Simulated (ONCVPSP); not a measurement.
LDA (Perdew-Zunger) ONCV dataset for tungsten, scalar-relativistic all-electron reference.

ONCVPSP 4.0.1 was run on this input:

```
# ATOM AND REFERENCE CONFIGURATION
# atsym  z   nc   nv     iexc    psfile
  W 74.00   12    2        3      upf
#
#   n    l    f
    1    0    2.00
    2    0    2.00
    2    1    6.00
    3    0    2.00
    3    1    6.00
    3    2   10.00
    4    0    2.00
    4    1    6.00
    4    2   10.00
    4    3   14.00
    5    0    2.00
    5    1    6.00
    5    2    4.00
    6    0    2.00
#
# PSEUDOPOTENTIAL AND OPTIMIZATION
# lmax
    2
#
#   l,   rc,      ep,       ncon, nbas, qcut
    0    2.65    0.00    3    7    3.10
    1    2.70    0.06    4    8    2.60
    2    2.90    0.00    4    9    5.20
#
# LOCAL POTENTIAL
# lloc, lpopt,  rc(5),   dvloc0
    4    2    2.30   -1.00
#
# VANDERBILT-KLEINMAN-BYLANDER PROJECTORs
# l, nproj, debl
    0    2    3.10
    1    2    1.00
    2    3    2.00
#
# MODEL CORE CHARGE
# icmod, fcfact, rcfact
    3    1.50    1.30
#
# LOG DERIVATIVE ANALYSIS
# epsh1, epsh2, depsh
   -2.00    5.00    0.02
#
# OUTPUT GRID
# rlmax, drl
    6.00    0.01
#
# TEST CONFIGURATIONS
# ncnf
    4
# nvcnf
#   n    l    f
    2
    5    2    4.00
    6    0    1.00
#
    2
    5    2    4.00
    6    0    0.00
#
    2
    5    2    3.00
    6    0    0.00
#
    3
    5    2    4.00
    6    0    0.00
    6    1    2.00
#
```

Command:

```bash
oncvpsp.x < W.dat > W.out
```

Output (shortened: citation, most of the input echo, consistency checks and plot data are left out):

```
ONCVPSP  (Optimized Norm-Conservinng Vanderbilt PSeudopotential)
scalar-relativistic version 4.0.1

#   n    l    f        energy (Ha)
    1    0    2.00    -2.5518632E+03
    2    0    2.00    -4.4048990E+02
    2    1    6.00    -3.8536237E+02
    3    0    2.00    -1.0142934E+02
    3    1    6.00    -8.5107361E+01
    3    2   10.00    -6.6305362E+01
    4    0    2.00    -2.0899792E+01
    4    1    6.00    -1.5543749E+01
    4    2   10.00    -8.7558502E+00
    4    3   14.00    -1.2298006E+00
    5    0    2.00    -2.9140349E+00
    5    1    6.00    -1.5942800E+00
    5    2    4.00    -1.7203826E-01
    6    0    2.00    -2.1722701E-01

Reference configufation results
  iterations    28
  all-electron total energy (Ha)   -1.61331020D+04

Begin loop to  construct optimized pseudo wave functions
and semi-local pseudopoentials for all angular momenta

   Wellstate for l =  0  n =  9
     eigenvalue =   2.8828
     asymptotic potential =   3.3828
     half-point radius =  4.9477

Calculating optimized projector #   1

 for l=   0

    Fraction of norm inside rc  0.366973
    Optimizing pswf for qcut=   3.10 a_B^-1,  ecut=   4.79 Ha
    Residual kinetic energy error=  3.91D-05 Ha
 ERROR pspot:  first pseudo wave function has node,          program will stop
 ERROR pspot: try changing psp parameters for this l
```

The run stopped because the optimised pseudo-wave of the first projector has a node, so the radial equation cannot be inverted for a potential.

The run took about 0.64 s on one core of a shared server CPU.
